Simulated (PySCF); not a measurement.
TDDFT excited states: C7H4ClN

2-chlorobenzonitrile, C7H4ClN.
Cartesian coordinates in Å at the GFN2-xTB level; atoms count from 1:
```xyz
13
C7H4ClN angstrom
N      3.4341    1.0531   -0.1797
C      2.3412    0.7144   -0.1213
C      0.9847    0.3188   -0.0505
C     -0.0160    1.2902    0.0072
C     -1.3426    0.9133    0.0747
C     -1.6820   -0.4316    0.0849
C     -0.6996   -1.4057    0.0281
C      0.6332   -1.0344   -0.0392
Cl     1.8683   -2.2393   -0.1103
H      0.2657    2.3326   -0.0027
H     -2.1133    1.6671    0.1192
H     -2.7191   -0.7257    0.1367
H     -0.9591   -2.4524    0.0350
```

Computed, not measured: TDDFT CAM-B3LYP/def2-SVPD, vertical, gas phase, core orbitals frozen in the response (PySCF 2.14.0, density-fitted response routines).

List the vertical singlet excitations with oscillator strengths and describe the spectrum.

```tsv
state	E (eV)	E (hartree)	f	|μ| (D)	symmetry	main configurations (H = HOMO, L = LUMO)
S1	5.06	0.1860	0.029	1.23	A′	H→L (56%), H-1→L (17%), H-1→L+1 (13%)
S2	5.62	0.2066	0.108	2.25	A′	H-1→L (41%), H→L (28%), H→L+1 (26%)
S3	6.46	0.2374	0.674	5.25	A′	H→L+1 (58%), H-1→L (35%)
S4	6.62	0.2433	0.0000	0.03	–	H-3→L (45%), H-2→L (44%)
S5	6.64	0.2441	0.313	3.53	A′	H-1→L+1 (79%), H→L (13%)
S6	6.83	0.2509	0.0005	0.14	–	H→L+2 (57%), H→L+3 (20%)
S7	6.94	0.2551	0.0001	0.07	–	H-3→L (42%), H-2→L (42%), H-2→L+1 (10%)
S8	7.27	0.2671	0.0001	0.07	–	H→L+6 (32%), H-1→L+6 (25%), H→L+5 (11%)
```

Triplets, Tamm–Dancoff:

```tsv
state	E (eV)	λ (nm)	main configurations (H = HOMO, L = LUMO)
T1	3.75	330.9	H→L (48%), H-1→L (27%), H→L+1 (12%)
T2	4.37	283.9	H-1→L (43%), H→L (42%), H-1→L+1 (10%)
T3	4.54	273.0	H→L+1 (57%), H-1→L (22%), H-1→L+1 (13%)
```

The lowest singlet comes at 245 nm (488 kJ/mol) in the ultraviolet; it is weak; its leading configuration is HOMO→LUMO (56%). The most intense listed level is S3 at 6.46 eV (192 nm, f = 0.674), 1.40 eV above S1. Löwdin shares by element: HOMO carbon 46% or more, chlorine 23% (atoms not listed hold the other 31%); LUMO carbon 46% or more, nitrogen 12% (atoms not listed hold the other 42%). The listed states span 2.21 eV, and the widest gap between neighbours is 0.84 eV (S2 to S3). The oscillator strengths of these states sum to 1.125; summed over the whole spectrum of an exact calculation they would give the number of electrons, 70 (Thomas–Reiche–Kuhn). Weighted by f, the mean energy of these states is 6.40 eV. No computed singlet lies in the visible range (380 to 750 nm); the lowest, at 245 nm, stands 1.80 eV above its violet end (3.26 eV). Symmetry labels in Cs follow from the direction of the transition dipole and are given only for states with f of 0.002 or more. Only the lowest 8 singlets were computed, as vertical energies without vibronic structure.

The TDDFT CAM-B3LYP/def2-SVPD run behind this (13 atoms in its input) took 56 s (wall time) on one thread (processor not recorded).
